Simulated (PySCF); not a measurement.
# Two-component Hartree-Fock for Pu(85+) (plutonium, charge +85)

Start: [He] 2s2 2p5; 2p1/2 filled at m_j = -1/2, +1/2; 2p3/2 filled at m_j = -1/2, +1/2, +3/2. Calculated with PySCF 2.14 in an even-tempered Gaussian basis (16 s from 84 bohr⁻², ratio 2.4; 14 p from 110 bohr⁻², ratio 2.4; 5 d from 370 bohr⁻², ratio 2.6; 4 f from 550 bohr⁻², ratio 2.6): generalised Hartree-Fock with the X2C-1e Hamiltonian and a Gaussian nucleus; one run each with spin-orbit coupling (SO) switched off, then screened by Boettger's factors.

```csv
spinor shell,electrons,"ε, spin-free (eV)","ε, screened SO (eV)",weight of nominal j (screened SO),"rms radius, screened SO (bohr)"
1s1/2,2,-132141.3,-132041.5,1.000,0.0147
2s1/2,2,-32061.5,-32033.4,1.000,0.0588
2p1/2,2,-28119.3,-31394.6,1.000,0.0490
2p3/2,3,-28119.3,-26969.4,1.000,0.0582
```

```
   quantity     spin-free   screened SO
E (hartree)  -18004.20381  -18122.00145
        M_J           3/2           3/2
       ⟨J²⟩         3.750         3.750
       ⟨L²⟩         2.000         2.080
       ⟨S²⟩         0.750         0.830
```

Each row is a mean over spinors that exchange with the open shell spreads.

Breit and QED terms are absent; they matter most for the inner s and p1/2 levels.

Densities and radii are taken from the X2C orbitals without a picture-change correction, which distorts them close to the nucleus.

Without spin-orbit coupling the j labels of p, d and f shells carry no meaning; the spin-free column gives the mean over the occupied spinors of each nl shell.

Two timed runs behind this took 2.7 s of wall time each, on one thread of Intel Xeon Platinum 8488C. The hosts were shared, so the times are rough. Work shared with other runs, such as the integrals, isn't counted.
